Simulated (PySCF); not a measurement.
cadmium atom (Cd), singlet (core potentials on Cd).

Input for PySCF:
```python
from pyscf import gto, scf, mcscf
import numpy

mol = gto.M(
    atom='''
Cd    0.000000    0.000000    0.000000
''',
    basis='def2-svp',
    ecp={'Cd': 'def2-svp'},
    charge=0,
    spin=0,
    verbose=4,
)

mf = scf.RHF(mol)
mf.kernel()
mc = mcscf.CASSCF(mf, 7, 6)
mc.fix_spin_(ss=0.0)
mc.kernel()
occ = numpy.linalg.eigvalsh(mc.fcisolver.make_rdm1(mc.ci, mc.ncas, mc.nelecas))[::-1]
ss = mc.fcisolver.spin_square(mc.ci, mc.ncas, mc.nelecas)[0]
print('natural occupations', occ.round(4), ' <S^2>', round(ss, 4))
```

Task: What total energy does PySCF with CASSCF(6,7)/def2-SVP give?

Result: -166.878736 Ha

Task: What SCF-reference HOMO-LUMO gap does CASSCF(6,7)/def2-SVP give?

Result: 9.18 eV

Task: What natural occupations of the active orbitals does CASSCF(6,7)/def2-SVP give?

Result: 2.00, 2.00, 1.90, 0.04, 0.03, 0.03, 0.00 (the active space starts with only two of the five 4d orbitals, which breaks the atom's spherical symmetry; the slightly unequal occupations of the three 5p-like orbitals are an artefact of this choice)

Task: What is the computed number of basis functions (CASSCF(6,7)/def2-SVP)?

Result: 31
